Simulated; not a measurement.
Ideal-gas functions of `N[SiH](F)P` at 298.15 K and 1 bar, from a frequency run at PBE0-D4/def2-TZVP.

Molar mass 97.1 g/mol, point group C1 (symmetry number 1), electronic degeneracy 1, moments of inertia 84.454, 162.305, 221.143 u Å². Harmonic wavenumbers (cm⁻¹, unscaled): 155, 164, 222, 297, 317, 377, 458, 613, 699, 736, 826, 851, 901, 943, 1091, 1581, 2238, 2413, 2423, 3611, 3708.

Use S(trans) = R[1.5 ln M + 2.5 ln T − 1.1517]; rotational temperatures θ = 24.2544 K / I; S(rot) = R[ln(√π/σ · √(T³/θAθBθC)) + 1.5]; for each mode x = 1.438777 ν̃/T, S = R[x/(eˣ − 1) − ln(1 − e⁻ˣ)] and H = RT x/(eˣ − 1); 1 cm⁻¹ = 0.0119627 kJ/mol; R = 8.31446 J/(mol·K).

Q: By hand: the entropy, in J/(mol·K).

A: Translation 165.9. Rotation: θ = 0.2872, 0.1494, 0.1097 K, giving 110.6. Vibration, mode by mode: 10.92, 10.47, 8.13, 6.00, 5.55, 4.40, 3.23, 1.79, 1.29, 1.11, 0.78, 0.71, 0.58, 0.49, 0.27, 0.03, 0.00, 0.00, 0.00, 0.00, 0.00, in all 55.8. Electronic 0.0. Sum 332.3 J/(mol·K).

Q: By hand: H − E and G − E in kJ/mol, counted from the electronic energy.

A: Zero-point energy ½ × 24624 × 0.0119627 = 147.3; thermal vibration 10.0; translation, rotation and pV give 4 RT = 9.9. H − E = 167.2 kJ/mol, and G − E = 167.2 − 298.15 × 332.3/1000 = 68.1 kJ/mol.

Vibration gives 17 % of the entropy. The sum counts one conformer and one mirror image; others add a mixing term.

Wall times of runs on this molecule (9 atoms): PBE0-D4/def2-TZVP relaxation, 83 s; PBE0-D4/def2-TZVP vibrational analysis, 3.6 min. They ran on 2 threads of Arm Neoverse N1. The hosts were shared with other jobs. The program was a development build.
